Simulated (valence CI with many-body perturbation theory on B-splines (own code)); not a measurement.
## Ac68+: E2, M1 decay

Method: configuration interaction combined with many-body perturbation theory (CI+MBPT): three valence electrons over a frozen Dirac-Fock core [Ar], a basis of 9 s, 9 p, 10 d, 8 f, 5 g, 3 h, 1 i functions for each j, with the one-electron correlation potential Σ1, the two-electron term Σ2, the three-electron term Σ3, Breit, model QED; selected CI, second order for the rest (own B-spline code, finite nucleus).

The last digits are not significant, and no measured levels were compared; by estimate large intervals hold to a few tenths of a per cent, small ones and those within an open d or f shell to about a per cent. The list stops below the first excitations out of the core. Only levels of the ground parity were solved; by the run's estimate the other parity begins above the list, which can be wrong where configurations are misplaced.

Lines 1 to 8 of 8 in falling wavelength, among levels below 2402200 cm⁻¹, chosen from the decays that carry over 1 % of a level's rate. Wavelengths and rates use the calculated energies. Electric multipoles are in the length gauge, E1 and E2 with the static RPA response of the core. S is in atomic units (e²a₀⁴ for E2 and M2, e²a₀⁶ for E3), for M1 in squared Bohr magnetons. Weak lines are less certain than strong ones. Lines between different terms over intervals too small for the method are left out, as are lines whose strength nearly cancels. The highest levels of a list are the least certain.

Levels are named by their leading jj configuration (3d3/2^4 stands for four electrons in 3d with j = 3/2), which in mixed levels can hold well under half, so a name can repeat and another be missing. Letters in brackets count levels of one name in rising energy.

```csv
λ vac (Å),Upper,Lower,Type,A (s⁻¹),S (a.u.)
1105,(3d3/2^2 3d5/2) J=9/2,(3d3/2^2 3d5/2) J=5/2 [a],E2,2.88e-04,4.23e-06
982.3,(3d3/2^2 3d5/2) J=7/2,(3d3/2^2 3d5/2) J=5/2 [a],M1,1.02e+04,2.86e+00
322.7,(3d3/2^2 3d5/2) J=5/2 [b],(3d3/2^2 3d5/2) J=3/2,M1,5.71e+04,4.26e-01
74.86,(3d3/2^2 3d5/2) J=5/2 [a],(3d3/2^3) J=3/2,M1,5.10e+07,4.76e+00
71.58,(3d3/2^2 3d5/2) J=3/2,(3d3/2^3) J=3/2,M1,3.99e+07,2.17e+00
69.56,(3d3/2^2 3d5/2) J=7/2,(3d3/2^3) J=3/2,E2,1.39e+04,1.62e-04
68.86,(3d3/2^2 3d5/2) J=1/2,(3d3/2^3) J=3/2,M1,1.46e+07,3.54e-01
58.59,(3d3/2^2 3d5/2) J=5/2 [b],(3d3/2^3) J=3/2,M1,3.06e+06,1.37e-01
```

Run time: the run behind this took 33 s of wall time on one thread of Arm Neoverse V1. The host was shared with other jobs, which can slow a run.
